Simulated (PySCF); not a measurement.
## Diatomics of C with the halogens

r²SCAN with double-zeta basis sets in PySCF, for the lowest determinant that a PBE0 search found; no spin–orbit coupling. De refers to high-spin ground-configuration atoms. A positive dipole means M(−)C(+).

| M | basis | state (unpaired electrons) | Re (Å) | ωe (cm⁻¹) | De (eV) | μ (D) |
| --- | --- | --- | --- | --- | --- | --- |
| F | def2-SVPD | doublet (π ↑) | 1.280 | 1298 | 5.83 | -0.82 |
| Cl | def2-SVPD | doublet (π ↑) | 1.670 | 858 | 4.27 | -1.43 |
| Br | def2-SVP | doublet (π ↑) | 1.828 | 731 | 3.73 | -1.62 |
| I | x2c-SVPall | doublet (π ↑) | 2.050 | 629 | 3.05 | -1.87 |
| At | def2-SVP | doublet (π ↑) | 2.163 | 576 | 2.68 | -2.03 |

The shortest bond is that of CF (1.280 Å), the longest that of AtC (2.163 Å). CF is bound most strongly (5.83 eV) and AtC least (2.68 eV).

The rows differ in basis set, which adds steps of its own.

Down a group the atoms grow and get heavier, so bonds lengthen and wavenumbers fall; this series shows no clear exception.

These are scalar-relativistic numbers at best; spin–orbit coupling would shift them, the dissociation energy most. States were picked by a PBE0 search and need not be the measured ground states.
